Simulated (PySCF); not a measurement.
**Computed vibrations of [Au(MeOH)2]+**

[Au(MeOH)2]+ (singlet). PySCF 2.14.0, RKS PBE0, Au def2-SVP with ECP60, O def2-SVP, H def2-SVP, C def2-SVP; non-relativistic Hamiltonian with scalar-relativistic core potentials where named; density fitting; no spin-orbit coupling. Central differences of gradients.

```xyz
13

Au   -0.0621    0.0000    0.0000
O    -0.0225   -0.1091    2.0529
H    -0.7550   -0.5910    2.4614
C     0.4552    0.9453    2.9143
H     0.6377    0.5217    3.9106
H     1.4009    1.3030    2.4932
H    -0.2739    1.7659    2.9657
O    -0.0225    0.1091   -2.0529
H    -0.7550    0.5910   -2.4614
C     0.4552   -0.9453   -2.9143
H     0.6377   -0.5217   -3.9106
H     1.4009   -1.3030   -2.4932
H    -0.2739   -1.7659   -2.9657
```

Run from Python with OMP_NUM_THREADS=2. Where DIIS fails, smearing, a level shift and second-order steps follow.
It took 5.5 min on 2 threads of Arm Neoverse V2, with other jobs on the host.

Question: What are the harmonic wavenumbers and infrared intensities?

Answer: Negative numbers are unstable modes, those under 60 cm⁻¹ near the noise; a finer grid moves soft modes by up to 10 cm⁻¹.
| cm⁻¹ | km/mol |
| --- | --- |
| 34 | 2.7 |
| 80 | 17.1 |
| 103 | 8.7 |
| 134 | 0.0 |
| 139 | 0.5 |
| 212 | 3.8 |
| 231 | 5.4 |
| 385 | 22.5 |
| 418 | 149.3 |
| 472 | 50.5 |
| 480 | 37.4 |
| 1031 | 201.1 |
| 1035 | 12.9 |
| 1123 | 80.4 |
| 1126 | 4.8 |
| 1170 | 0.0 |
| 1170 | 3.6 |
| 1373 | 49.0 |
| 1374 | 5.5 |
| 1459 | 4.6 |
| 1459 | 13.2 |
| 1468 | 12.8 |
| 1469 | 14.0 |
| 1479 | 25.3 |
| 1479 | 8.1 |
| 3085 | 17.8 |
| 3086 | 0.1 |
| 3203 | 0.6 |
| 3203 | 1.1 |
| 3230 | 0.2 |
| 3230 | 0.0 |
| 3842 | 216.3 |
| 3843 | 187.8 |

Question: Is this a minimum?

Answer: Yes, within the noise of the softest modes. Ideal gas at 298.15 K and 1 bar: S = 401.6 J/(mol K), Cp = 122.2 J/(mol K), H − H(0 K) = 25.8 kJ/mol (rigid rotor, harmonic modes, spin degeneracy alone; the modes under 60 cm⁻¹ make these uncertain).
